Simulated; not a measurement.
Results at the PBE0-D4/def2-TZVP geometry: HOMO energy (PBE0/def2-TZVPP) -7.11 eV; HOMO energy (ωB97M-V/def2-TZVPP) -9.20 eV; size of the dipole moment (PBE/def2-TZVPP) 1.76 D.

Task: Which molecule gave them?
A. `[SiH3][SiH2][GaH2]`
B. `FC1=C(Cl)B1`
C. `CC(F)[SiH2]F`
D. `C=CC#CCF`

Result: D. The others give `CC(F)[SiH2]F`: -8.47, -10.76, 2.08; `[SiH3][SiH2][GaH2]`: -7.48, -9.44, 0.19; `FC1=C(Cl)B1`: -8.60, -10.84, 0.27.

Wall-clock times of runs on species here: PBE0-D4/def2-TZVP vibrational analysis (2 runs), 90 s to 3.1 min each. They ran on 2 threads of Arm Neoverse V1 or Arm Neoverse V2. Shared hosts; development build.
